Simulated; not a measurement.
`[NH2][Mo](=[O])(=[O])[OH]` + `O[SiH2]C(O)(F)F` → `[O]=[Mo](=[O])([OH])[F]` + `NC(O)(F)[SiH2]O`  (redistribution)

Program: an electronic-structure code. Geometries: PBE0-D4/def2-TZVP. ΔE: electronic, gas phase. CCSD(T)/CBS is the MP2 limit (def2-TZVPP, def2-QZVPP) plus CCSD(T) − MP2 in def2-TZVPP, frozen cores. Elements past krypton have def2 core potentials. For Mo outer-core shells are correlated without core-valence functions, which leaves a few kJ/mol of doubt a bond. One conformer a species, not always the lowest.

`[NH2][Mo](=[O])(=[O])[OH]`:

Z-matrix (Å, degrees):
```
Mo
O 1 1.679
O 1 1.680 2 111.8
N 1 1.923 2 108.2 3 -118.7
O 1 1.880 2 108.5 3 121.4
H 4 1.009 1 123.6 2 143.2
H 4 1.009 1 123.3 2 -22.5
H 5 0.960 1 122.3 2 -140.5
```

`O[SiH2]C(O)(F)F`:

```xyz
10

O    -1.002    1.301    1.273
Si   -0.164    1.101   -0.118
C     0.314   -0.753   -0.341
O     1.184   -1.183    0.596
F    -0.828   -1.526   -0.306
F     0.826   -0.968   -1.595
H    -1.813    0.803    1.387
H     1.067    1.909   -0.014
H    -0.956    1.436   -1.327
H     1.372   -2.120    0.446
```

`[O]=[Mo](=[O])([OH])[F]`:

Cartesian coordinates in Å:
```
O 0.544 0.835 1.655
Mo 0.388 0.140 0.145
O 1.063 -1.385 0.210
O -1.420 0.018 -0.273
F 1.272 1.159 -1.112
H -1.847 -0.768 -0.625
```

`NC(O)(F)[SiH2]O`:

```xyz
12

N    -1.029    1.267   -0.905
C    -0.263    0.102   -0.658
O    -1.034   -1.051   -0.773
F     0.714    0.048   -1.659
Si    0.657    0.173    1.019
O     1.146   -1.373    1.341
H    -1.773    1.347   -0.225
H    -1.445    1.215   -1.831
H    -0.522   -1.799   -0.440
H    -0.305    0.574    2.074
H     1.809    1.103    0.945
H     2.046   -1.607    1.112
```

| level | ΔE (eV) |
| --- | --- |
| MP2/def2-TZVPP | -0.51 |
| CCSD(T)/def2-TZVPP | -0.46 |
| HF/def2-QZVPP | -0.40 |
| MP2/def2-QZVPP | -0.52 |

Task: What does CCSD(T)/CBS give? (Best estimate.)

Result: The calculation gave: -0.48 eV. The listed levels differ from it by -0.03, 0.02, 0.08, -0.04 eV.

Largest T1 diagnostic among the species: 0.025, so the coupled-cluster value is less sure than usual.

From PBE to PBE0 (25 % exact exchange), in def2-TZVPP and without D4, ΔE moves by +0.04 eV. In def2-TZVPP, CCSD(T) changes the Hartree–Fock value by −0.08 eV (the triples alone add −0.01 eV) and MP2 changes it by −0.13 eV.

CCSD(T)/CBS has its own doubt, a few kJ/mol and more with outer-core shells, so smaller differences from it don't rank the levels.

Wall-clock times of runs on species here (6 to 12 atoms): PBE0-D4/def2-TZVPP single point (4 runs), 2.1 to 8 s each; MP2/def2-QZVPP single point (4 runs), 13 to 59 s each; PBE0-D4/def2-TZVP relaxation (4 runs), 20 s to 1.8 min each; PBE0-D4/def2-TZVP vibrational analysis (3 runs), 88 s to 2.2 min each; CCSD(T)/def2-TZVPP single point (4 runs), 3.2 to 7.6 min each. They ran on 4 threads of various Arm Neoverse and Intel Xeon processors (where recorded). Some hosts were shared, so the times are rough. The program was a development build.
